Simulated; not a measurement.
A set of 12 reactions (substitution), with CCSD(T)/CBS values in kJ/mol:

| reaction | ΔE |
| --- | --- |
| `O=C(F)C(F)(F)F` + HCl → `O=C(Cl)C(F)(F)F` + H–F | 7.3 |
| `[SiH3]C[SiH2]Cl` + `O[SiH3]` → `[SiH3]OC[SiH2]Cl` + SiH₄ | 116.9 |
| `O[SiH](O)[CH2][GeH3]` + NH₃ → `N[CH2][GeH3]` + `O[SiH2]O` | 111.6 |
| `C=CCC(C)C` + `[NH2][Ga]([Cl])[Cl]` → `CC(C)[NH][Ga]([Cl])[Cl]` + `C=CC` | 20.3 |
| `CC(C)S[SiH3]` + `[OH][GeH2][F]` → `CC(C)[O][GeH2][F]` + `[SiH3]S` | 24.4 |
| `[CH3][AlH][CH]=N` + `C[SeH]` → `C[Se]C=N` + `[CH3][AlH2]` | 12.8 |
| `CBBN` + `C=C[Si](N)(O)F` → `C=C[Si](N)(F)OC` + `BBN` | 102.6 |
| `OC(O)(F)[SiH3]` + H₂Se → `OC(F)([SiH3])[SeH]` + H₂O | 10.0 |
| `FBCF` + `C#CCO` → `C#CCOCF` + `BF` | 32.4 |
| `C=CC(C)CC` + `[NH2][Al]([OH])[F]` → `C[NH][Al]([OH])[F]` + `C=CC(C)C` | 43.9 |
| `N=C(N)O[SiH3]` + H–F → `N=C(N)F` + `O[SiH3]` | 11.0 |
| `FC(Cl)Br` + H–F → `FC(F)Br` + HCl | -10.2 |

Gas-phase electronic energies from the program, PBE0-D4/def2-TZVP geometries. CCSD(T)/CBS adds triple-zeta CCSD(T) − MP2 to the extrapolated MP2 energy (def2 sets, frozen cores). This one scheme is used for every species. DFT in def2-TZVPP. B3LYP here is the variant with VWN-RPA as its local correlation; programs differ in this. For Br, Ga, Ge, Se outer-core shells are correlated without core-valence functions, which leaves a few kJ/mol of doubt a bond. Scalar relativity is left out up to krypton. Each species was taken in one conformer, which may not be the lowest.

**Question.** Give the mean, mean absolute and largest difference (level minus CCSD(T)/CBS, kJ/mol) for: PBE-D4, r2SCAN-D4, PBE0-D4, ωB97M-V, B2PLYP, B3LYP, HF/def2-TZVPP, SCS-MP2/def2-TZVPP, CCSD(T)/def2-TZVPP, HF/def2-QZVPP, MP2/def2-QZVPP, SCS-MP2/def2-QZVPP, MP2/CBS(def2), CCSD/CBS(def2). (Best estimate.)

**Answer.** The calculation gave: 
| level | mean | mean absolute | largest |
| --- | --- | --- | --- |
| PBE-D4 | -3.8 | 5.2 | -13.6 |
| r2SCAN-D4 | -2.5 | 5.8 | -14.2 |
| PBE0-D4 | -1.4 | 4.5 | -8.3 |
| ωB97M-V | -1.0 | 5.2 | 11.9 |
| B2PLYP | -3.6 | 6.7 | -12.3 |
| B3LYP | -5.7 | 10.9 | -19.4 |
| HF/def2-TZVPP | -4.6 | 17.2 | 36.8 |
| SCS-MP2/def2-TZVPP | -2.3 | 3.8 | -6.3 |
| CCSD(T)/def2-TZVPP | -1.6 | 4.1 | -8.5 |
| HF/def2-QZVPP | -4.6 | 17.0 | 35.9 |
| MP2/def2-QZVPP | 1.5 | 4.9 | 8.3 |
| SCS-MP2/def2-QZVPP | -1.2 | 1.9 | -3.7 |
| MP2/CBS(def2) | 2.2 | 6.3 | 10.1 |
| CCSD/CBS(def2) | 0.1 | 2.2 | 4.8 |

The largest T1 diagnostic in the set is 0.014, for `O=C(Cl)C(F)(F)F` (customary mark 0.02).

CCSD(T)/CBS is a level of theory with its own doubt, and the functionals carry their triple-zeta basis error, so these figures describe this set and don't rank the functionals.

Wall-clock times of runs on species here (2 to 18 atoms): PBE-D4/def2-TZVPP single point (44 runs), 0.2 to 10 s each on 2 to 4 threads, plus one NVIDIA H100 GPU for 6 of the runs; B97M-V/def2-TZVPP single point (34 runs), 0.45 to 34 s each on 2 to 4 threads, plus one NVIDIA H100 GPU for one of the runs; MP2/def2-QZVPP single point (34 runs), 4 to 46 s each on 2 to 4 threads, plus one NVIDIA H100 GPU for 8 of the runs; PBE0-D4/def2-TZVP vibrational analysis (34 runs), 0.8 s to 4.8 min each on 2 to 4 threads, plus one NVIDIA H100 GPU for 3 of the runs. They ran on various AMD EPYC, Arm Neoverse and Intel Xeon processors (where recorded). Some hosts and some GPUs were shared, so the times are rough. The program was a development build.
